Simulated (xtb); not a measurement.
xtb input (GFN2-xTB):

```bash
xtb mol.xyz --gfn 2 --sp --chrg 0 --uhf 1
```
mol.xyz:
```
3

Zn    -0.37282179    -0.67969828    -0.28983161
S      0.60743641     1.24061584     0.46642525
H      1.46567121     0.54109494     1.23214432
```

Output:

```
-----------------------------------------------------------
     |                   =====================                   |
     |                           x T B                           |
     |                   =====================                   |
     |                         S. Grimme                         |
     |          Mulliken Center for Theoretical Chemistry        |
     |                    University of Bonn                     |
      -----------------------------------------------------------

   xtb is free software: you can redistribute it and/or modify it under
   the terms of the GNU Lesser General Public License as published by
   the Free Software Foundation, either version 3 of the License, or
   (at your option) any later version.

   xtb is distributed in the hope that it will be useful,
   but WITHOUT ANY WARRANTY; without even the implied warranty of
   MERCHANTABILITY or FITNESS FOR A PARTICULAR PURPOSE.  See the
   GNU Lesser General Public License for more details.

   Cite this work as:
   * C. Bannwarth, E. Caldeweyher, S. Ehlert, A. Hansen, P. Pracht,
     J. Seibert, S. Spicher, S. Grimme, WIREs Comput. Mol. Sci., 2020, 11,
     e01493. DOI: 10.1002/wcms.1493

   for GFN2-xTB:
   * C. Bannwarth, S. Ehlert and S. Grimme., J. Chem. Theory Comput., 2019,
     15, 1652-1671. DOI: 10.1021/acs.jctc.8b01176
   for GFN1-xTB:
   * S. Grimme, C. Bannwarth, P. Shushkov, J. Chem. Theory Comput., 2017,
     13, 1989-2009. DOI: 10.1021/acs.jctc.7b00118
   for GFN0-xTB:
   * P. Pracht, E. Caldeweyher, S. Ehlert, S. Grimme, ChemRxiv, 2019, preprint.
     DOI: 10.26434/chemrxiv.8326202.v1
   for GFN-FF:
   * S. Spicher and S. Grimme, Angew. Chem. Int. Ed., 2020, 59, 15665-15673.
     DOI: 10.1002/anie.202004239

   for ALPB and GBSA implicit solvation:
   * S. Ehlert, M. Stahn, S. Spicher, S. Grimme, J. Chem. Theory Comput.,
     2021, 17, 4250-4261. DOI: 10.1021/acs.jctc.1c00471

   for ddCOSMO and CPCM-X implicit solvation:
   * M. Stahn, S. Ehlert, S. Grimme, J. Phys. Chem. A,
     2023, XX, XXXX-XXXX. DOI: 10.1021/acs.jpca.3c04382

   for DFT-D4:
   * E. Caldeweyher, C. Bannwarth and S. Grimme, J. Chem. Phys., 2017,
     147, 034112. DOI: 10.1063/1.4993215
   * E. Caldeweyher, S. Ehlert, A. Hansen, H. Neugebauer, S. Spicher,
     C. Bannwarth and S. Grimme, J. Chem. Phys., 2019, 150, 154122.
     DOI: 10.1063/1.5090222
   * E. Caldeweyher, J.-M. Mewes, S. Ehlert and S. Grimme, Phys. Chem. Chem. Phys.
     2020, 22, 8499-8512. DOI: 10.1039/D0CP00502A

   for sTDA-xTB:
   * S. Grimme and C. Bannwarth, J. Chem. Phys., 2016, 145, 054103.
     DOI: 10.1063/1.4959605

   in the mass-spec context:
   * V. Asgeirsson, C. Bauer and S. Grimme, Chem. Sci., 2017, 8, 4879.
     DOI: 10.1039/c7sc00601b
   * J. Koopman and S. Grimme, ACS Omega 2019, 4, 12, 15120-15133.
     DOI: 10.1021/acsomega.9b02011

   for metadynamics refer to:
   * S. Grimme, J. Chem. Theory Comput., 2019, 155, 2847-2862
     DOI: 10.1021/acs.jctc.9b00143

   for SPH calculations refer to:
   * S. Spicher and S. Grimme, J. Chem. Theory Comput., 2021, 17, 1701-1714
     DOI: 10.1021/acs.jctc.0c01306

   for ONIOM refer to:
   * C. Plett, A. Katbashev, S. Ehlert, S. Grimme, M. Bursch,
     Phys. Chem. Chem. Phys., 2023, 25, 17860-17868. DOI: 10.1039/D3CP02178E

   for DIPRO refer to:
   * J. Kohn, N. Gildemeister, S. Grimme, D. Fazzi, A. Hansen,
     J. Chem. Phys., 2023, just accepted.

   for PTB refer to:
   * S. Grimme, M. Mueller, A. Hansen, J. Chem. Phys., 2023, 158, 124111.
     DOI: 10.1063/5.0137838

   with help from (in alphabetical order)
   P. Atkinson, C. Bannwarth, F. Bohle, G. Brandenburg, E. Caldeweyher
   M. Checinski, S. Dohm, S. Ehlert, S. Ehrlich, I. Gerasimov, C. Hölzer
   A. Katbashev, J. Kohn, J. Koopman, C. Lavigne, S. Lehtola, F. März, M. Müller,
   F. Musil, H. Neugebauer, J. Pisarek, C. Plett, P. Pracht, F. Pultar,
   J. Seibert, P. Shushkov, S. Spicher, M. Stahn, M. Steiner, T. Strunk,
   J. Stückrath, T. Rose, and J. Unsleber

   ID    Z sym.   atoms
    1   30 Zn     1
    2   16 S      2
    3    1 H      3

           -------------------------------------------------
          |                Calculation Setup                |
           -------------------------------------------------

           -------------------------------------------------
          |                 G F N 2 - x T B                 |
           -------------------------------------------------

        Reference                      10.1021/acs.jctc.8b01176
      * Hamiltonian:
        H0-scaling (s, p, d)           1.850000    2.230000    2.230000
        zeta-weighting                 0.500000
      * Dispersion:
        s8                             2.700000
        a1                             0.520000
        a2                             5.000000
        s9                             5.000000
      * Repulsion:
        kExp                           1.500000    1.000000
        rExp                           1.000000
      * Coulomb:
        alpha                          2.000000
        third order                    shell-resolved
        anisotropic                    true
        a3                             3.000000
        a5                             4.000000
        cn-shift                       1.200000
        cn-exp                         4.000000
        max-rad                        5.000000

          ...................................................
          :                      SETUP                      :
          :.................................................:
          :  # basis functions                  15          :
          :  # atomic orbitals                  14          :
          :  # shells                            6          :
          :  # electrons                         9          :
          :  max. iterations                   250          :
          :  Hamiltonian                  GFN2-xTB          :
          :  restarted?                      false          :
          :  GBSA solvation                  false          :
          :  PC potential                    false          :
          :  electronic temp.          300.0000000     K    :
          :  accuracy                    1.0000000          :
          :  -> integral cutoff          0.2500000E+02      :
          :  -> integral neglect         0.1000000E-07      :
          :  -> SCF convergence          0.1000000E-05 Eh   :
          :  -> wf. convergence          0.1000000E-03 e    :
          :  Broyden damping             0.4000000          :
          :  net charge                          0          :
          :  unpaired electrons                  1          :
          ...................................................

 iter      E             dE          RMSdq      gap      omega  full diag
   1     -4.2872418 -0.428724E+01  0.972E+00    5.21       0.0  T
   2     -4.2874094 -0.167585E-03  0.394E+00    4.59       1.0  T
   3     -4.2810712  0.633822E-02  0.416E+00    5.20       1.0  T
   4     -4.2988689 -0.177978E-01  0.373E-01    4.87       1.0  T
   5     -4.2988589  0.100647E-04  0.246E-01    4.83       1.0  T
   6     -4.2989059 -0.469830E-04  0.745E-02    4.85       1.0  T
   7     -4.2989083 -0.245062E-05  0.138E-02    4.85       4.2  T
   8     -4.2989083 -0.194552E-07  0.727E-03    4.86       7.9  T
   9     -4.2989084 -0.509492E-07  0.835E-04    4.85      69.2  T
  10     -4.2989084  0.518655E-08  0.176E-03    4.86      32.8  T
  11     -4.2989084 -0.585215E-08  0.751E-05    4.86     769.0  T

   *** convergence criteria satisfied after 11 iterations ***

         #    Occupation            Energy/Eh            Energy/eV
      -------------------------------------------------------------
         1        2.0000           -0.7015199             -19.0893
         2        2.0000           -0.4865001             -13.2383
         3        2.0000           -0.4433036             -12.0629
         4        2.0000           -0.3787552             -10.3065
         5        1.0000           -0.3364940              -9.1565 (HOMO)
         6                         -0.1580715              -4.3013 (LUMO)
         7                         -0.1094331              -2.9778
         8                         -0.1071138              -2.9147
         9                         -0.0115687              -0.3148
        10                         -0.0038368              -0.1044
       ...                                ...                  ...
        14                          0.4981730              13.5560
      -------------------------------------------------------------
                  HL-Gap            0.1784225 Eh            4.8551 eV
             Fermi-level           -0.3024537 Eh           -8.2302 eV

 SCC (total)                   0 d,  0 h,  0 min,  0.003 sec
 SCC setup                      ...        0 min,  0.000 sec (  4.722%)
 Dispersion                     ...        0 min,  0.000 sec (  1.728%)
 classical contributions        ...        0 min,  0.000 sec (  0.994%)
 integral evaluation            ...        0 min,  0.000 sec ( 12.468%)
 iterations                     ...        0 min,  0.002 sec ( 57.800%)
 molecular gradient             ...        0 min,  0.000 sec ( 13.490%)
 printout                       ...        0 min,  0.000 sec (  8.276%)

         :::::::::::::::::::::::::::::::::::::::::::::::::::::
         ::                     SUMMARY                     ::
         :::::::::::::::::::::::::::::::::::::::::::::::::::::
         :: total energy              -4.288684890207 Eh    ::
         :: gradient norm              0.022503489319 Eh/a0 ::
         :: HOMO-LUMO gap              4.855122849017 eV    ::
         ::.................................................::
         :: SCC energy                -4.298908371146 Eh    ::
         :: -> isotropic ES            0.026644385468 Eh    ::
         :: -> anisotropic ES          0.000738671597 Eh    ::
         :: -> anisotropic XC          0.001805895524 Eh    ::
         :: -> dispersion             -0.001383228855 Eh    ::
         :: repulsion energy           0.010223480939 Eh    ::
         :: add. restraining           0.000000000000 Eh    ::
         :: total charge              -0.000000000000 e     ::
         :::::::::::::::::::::::::::::::::::::::::::::::::::::

           -------------------------------------------------
          |                Property Printout                |
           -------------------------------------------------

    * Orbital Energies and Occupations

         #    Occupation            Energy/Eh            Energy/eV
      -------------------------------------------------------------
         1        2.0000           -0.7015199             -19.0893
         2        2.0000           -0.4865001             -13.2383
         3        2.0000           -0.4433036             -12.0629
         4        2.0000           -0.3787552             -10.3065
         5        1.0000           -0.3364940              -9.1565 (HOMO)
         6                         -0.1580715              -4.3013 (LUMO)
         7                         -0.1094331              -2.9778
         8                         -0.1071138              -2.9147
         9                         -0.0115687              -0.3148
        10                         -0.0038368              -0.1044
        11                          0.0042163               0.1147
        12                          0.0047443               0.1291
        13                          0.2470083               6.7214
        14                          0.4981730              13.5560
      -------------------------------------------------------------
                  HL-Gap            0.1784225 Eh            4.8551 eV
             Fermi-level           -0.3024537 Eh           -8.2302 eV
Note: The following floating-point exceptions are signalling: IEEE_DENORMAL
normal termination of xtb

     #   Z          covCN         q      C6AA      α(0)
     1  30 Zn       0.831     0.249   266.815    38.108
     2  16 S        1.752    -0.411   159.197    21.238
     3   1 H        0.922     0.162     1.316     1.794

 Mol. C6AA /au·bohr⁶  :        886.728194
 Mol. C8AA /au·bohr⁸  :      54832.923957
 Mol. α(0) /au        :         61.139844

Wiberg/Mayer (AO) data.
largest (>0.10) Wiberg bond orders for each atom

 ---------------------------------------------------------------------------
     #   Z sym  total        # sym  WBO       # sym  WBO       # sym  WBO
 ---------------------------------------------------------------------------
     1  30 Zn   0.917 --     2 S    0.887
     2  16 S    1.831 --     3 H    0.944     1 Zn   0.887
     3   1 H    0.974 --     2 S    0.944
 ---------------------------------------------------------------------------

Topologies differ in total number of bonds
Writing topology from bond orders to xtbtopo.mol

molecular dipole:
                 x           y           z       tot (Debye)
 q only:       -0.199      -1.117      -0.122
   full:       -0.090      -1.027      -0.032       2.621
molecular quadrupole (traceless):
                xx          xy          yy          xz          yz          zz
 q only:        1.345      -0.633      -2.404       1.084      -0.433       1.059
  q+dip:        2.020      -1.685      -3.854       1.046      -1.238       1.834
   full:        2.279      -2.245      -4.258       1.575      -1.714       1.979

           -------------------------------------------------
          | TOTAL ENERGY               -4.288684890207 Eh   |
          | GRADIENT NORM               0.022503489319 Eh/α |
          | HOMO-LUMO GAP               4.855122849017 eV   |
           -------------------------------------------------

------------------------------------------------------------------------
------------------------------------------------------------------------
 total:
 SCF:
```
